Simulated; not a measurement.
Spin states of [BH3N]+, started from a rough xTB geometry. Each multiplicity (1, 3) was relaxed separately from this start (or a copy with other small noise):

```xyz
5

B      0.7990    -0.0801    -0.0390
N     -0.5173     0.0653     0.0083
H      1.9344    -0.2646    -0.0317
H     -0.9885     0.9521     0.1378
H     -1.2277    -0.6726    -0.0754
```

Charge 1. Energies are electronic, without zero-point terms. Only these multiplicities were tried. The multiplicity alone is fixed; the spatial state is the one that the search reached.

**Question.** What spin state does PBE0/def2-TZVP (unrestricted) prefer here?

**Answer.** Singlet < triplet. The singlet lies lowest; the triplet follows 94.2 kcal/mol above it.

```csv
state,ΔE (kcal/mol),<S²>,point group,bonding,Hessian
singlet,0.0,0.00,C2v,"same bonds, linear",minimum
triplet,94.2,2.00,Cs,"same bonds, bent, 120°",minimum
```

- singlet: distances B1–N2 1.311 Å, B1–H3 1.173 Å; angles at B1 180°.
- triplet: distances B1–N2 1.536 Å, B1–H3 1.183 Å; angles at B1 120°.
